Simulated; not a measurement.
Problem. All-electron calculation, scalar-relativistic Kohn-Sham, PBE, spin-polarised, spherical densities, finite nucleus; open shells are filled with parallel spins first (spin-orbit coupling, left out, can overturn this in heavy ions); Fermi nuclear charge, rms radius of each element as measured or else 0.836 A^(1/3) + 0.57 fm. Program: a radial shooting solver on a logarithmic mesh with Libxc functionals. Response by self-consistent Sternheimer equations with the Hartree and adiabatic LDA kernel, the relativistic mass of each level held fixed and spin-orbit coupling left out. For heavy and open-shell atoms this level of theory can miss by tens of per cent. Rank Kr, P+, U, Rh, Ne+, Rb (NIST ground configurations) by static dipole polarisability, largest first.

Solution. Rb 316.1, U 152.7, Rh 54.51, Kr 18.15, P+ 14.30, Ne+ 1.413 bohr^3.

Time and hardware: 6 timed runs behind this took 0.23 to 2.2 s of wall time each (median 0.76 s), on one thread (processor not recorded).
